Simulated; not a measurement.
Program: an electronic-structure code. Geometries: PBE0-D4/def2-TZVP. ΔE: electronic, gas phase. CBS: MP2 limit from def2 TZ/QZ plus the TZ coupled-cluster correction, frozen cores. DFT in def2-TZVPP. B3LYP here is the variant with VWN-RPA as its local correlation; programs differ in this. For Ge outer-core shells are correlated without core-valence functions, which leaves a few kJ/mol of doubt a bond. Scalar relativity is left out up to krypton. Each species was taken in one conformer, which may not be the lowest.

`C=[CH][GeH2][CH]=C` + `[F][GeH]([F])[F]` → `C=[CH][Ge]([F])([F])[F]` + `C=[CH][GeH3]`  (formal exchange of groups at a C–Ge bond)

| level | ΔE (kcal/mol) | difference from CCSD(T)/CBS |
| --- | --- | --- |
| ωB97X-V | -5.1 | -0.3 |
| ωB97M-V | -5.0 | -0.2 |
| B2PLYP | -5.0 | -0.2 |
| PBE | -5.2 | -0.4 |
| r2SCAN | -5.4 | -0.6 |
| B3LYP | -5.7 | -0.9 |
| HF/def2-TZVPP | -6.4 | -1.6 |
| CCSD/def2-TZVPP | -4.8 | 0.0 |
| MP2/def2-QZVPP | -3.7 | 1.1 |
| HF/CBS(def2) | -6.2 | -1.4 |
| CCSD(T)/CBS | -4.8 | 0 |

Largest T1 diagnostic among the species: 0.013.

In def2-TZVPP, CCSD(T) changes the Hartree–Fock value by +1.9 kcal/mol (the triples alone add +0.3 kcal/mol) and MP2 changes it by +2.8 kcal/mol. The D4 term adds +0.8 kcal/mol with B3LYP and +0.5 kcal/mol with PBE0; it sums over pairs of atoms, weighted by their polarisabilities, and B3LYP, whose exchange is more repulsive, gets the larger term.

CCSD(T)/CBS has its own doubt, a few kJ/mol and more with outer-core shells, so smaller differences from it don't rank the levels.

Wall times of runs on species here (5 to 13 atoms): PBE0-D4/def2-TZVPP single point (4 runs), 1.6 to 4 s each on 2 to 4 threads; CCSD(T)/def2-TZVPP single point (4 runs), 2.3 s to 4.4 min each on 2 to 4 threads, plus one NVIDIA H100 GPU for one of the runs. They ran on various AMD EPYC and Intel Xeon processors (where recorded). Some hosts and some GPUs were shared, so the times are rough. The program was a development build.
